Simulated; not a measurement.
Harmonic frequencies (cm⁻¹) at PBE0-D4/def2-TZVP from the program: 152, 180, 195, 222, 225, 317, 398, 541, 567, 653, 663, 690, 729, 1005, 1049, 1223, 1421, 1426, 1552, 3044, 3137, 3138, 3571, 3669.

Each molecule was computed in one conformer, which needn't be the lowest.

(1) Which molecule is it?
A. `[CH3][W](=[NH])(=[NH])[F]`
B. `[CH3][W]([NH2])(=[O])=[O]`
C. `[NH]=[W](=[NH])([Cl])[Cl]`
D. `C[N]=[W]([F])([Cl])([Cl])[Cl]`

Answers

(1) B.

Wall times of runs on species here: PBE0-D4/def2-TZVP vibrational analysis (4 runs), 1.8 to 2.7 min each. They ran on 2 to 4 threads of various AMD EPYC and Arm Neoverse processors, plus one NVIDIA H100 GPU for one of the runs. Shared hosts and GPUs; development build.
